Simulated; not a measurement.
Relaxation of C2H7GaOSi (12 atoms, charge 0, multiplicity 1), to a largest force component of 0.02 eV/Å in at most 50 steps.

All numbers below come from an electronic-structure code, RKS PBE/def2-SVP.

```xyz
12
Properties=species:S:1:pos:R:3:forces:R:3
C -2.334 -0.550 -0.558 1.11 -0.14 -2.00
C -1.741 -0.217 0.582 -5.23 -1.25 -0.40
Ga 0.276 0.165 0.630 20.61 4.11 6.81
O 0.929 0.564 2.173 0.41 0.12 0.24
Si 2.014 0.198 -1.036 -0.31 -0.17 -0.26
H -3.395 -0.761 -0.639 -0.79 -0.13 0.51
H -0.716 -0.040 0.255 -17.06 -3.25 -6.91
H -2.343 -0.150 1.490 1.28 0.58 1.41
H 1.120 0.759 3.084 -0.20 0.05 0.58
H 3.171 -0.616 -0.619 0.36 -0.32 0.37
H 1.575 -0.332 -2.339 -0.26 -0.20 -0.44
H 2.504 1.567 -1.283 0.08 0.59 0.09
```

Q: Where does it end, and by what steps?

A: The run ended unconverged. After 49 steps the energy has fallen by 7.772 eV; H6 moved furthest, 2.79 Å. The start is strongly strained (largest force component 21 eV/Å), so its close contacts needn't be bonds. Parted: C2–Ga3 (2.05 → 2.83 Å), C2–H7 (1.09 → 2.95 Å).

| step | energy less start (eV) | largest force component (eV/Å) | accepted |
| --- | --- | --- | --- |
| 0 | 0.0000 | 20.607 | yes |
| 2 | -4.9961 | 2.890 | yes |
| 4 | -5.8642 | 1.290 | yes |
| 6 | -6.2929 | 0.846 | yes |
| 8 | -6.8632 | 1.070 | yes |
| 10 | -7.2237 | 3.219 | yes |
| 12 | -7.4938 | 0.197 | yes |
| 14 | -7.5313 | 0.266 | yes |
| 16 | -7.5426 | 0.148 | yes |
| 18 | -7.5545 | 0.024 | yes |
| 20 | -7.5628 | 0.126 | yes |
| 22 | -7.5895 | 0.113 | yes |
| 24 | -7.6233 | 0.183 | yes |
| 26 | -7.6656 | 0.225 | yes |
| 28 | -7.7129 | 0.189 | yes |
| 30 | -7.7222 | 0.278 | no |
| 32 | -7.7432 | 0.070 | yes |
| 34 | -7.7498 | 0.149 | yes |
| 36 | -7.7520 | 0.458 | no |
| 38 | -7.7558 | 0.033 | yes |
| 40 | -7.7580 | 0.348 | no |
| 42 | -7.7594 | 0.049 | yes |
| 44 | -7.7638 | 0.067 | yes |
| 46 | -7.7663 | 0.070 | yes |
| 48 | -7.7703 | 0.135 | yes |
| 49 | -7.7719 | 0.112 | yes |

```xyz
12
Properties=species:S:1:pos:R:3
C -1.529 -1.052 0.151
C -2.244 -0.071 0.327
Ga 0.426 0.730 0.807
O 0.963 -0.340 2.185
Si 1.566 0.207 -1.252
H -0.956 -1.960 -0.004
H -0.379 2.049 1.179
H -2.872 0.799 0.484
H 0.610 -0.041 3.043
H 2.146 -1.193 -1.223
H 0.626 0.286 -2.440
H 2.704 1.172 -1.517
```

Time of the run: 89 s on 2 threads of Intel(R) Xeon(R) Platinum 8488C (Sapphire Rapids), on a shared host, peak memory 0.2 GiB.
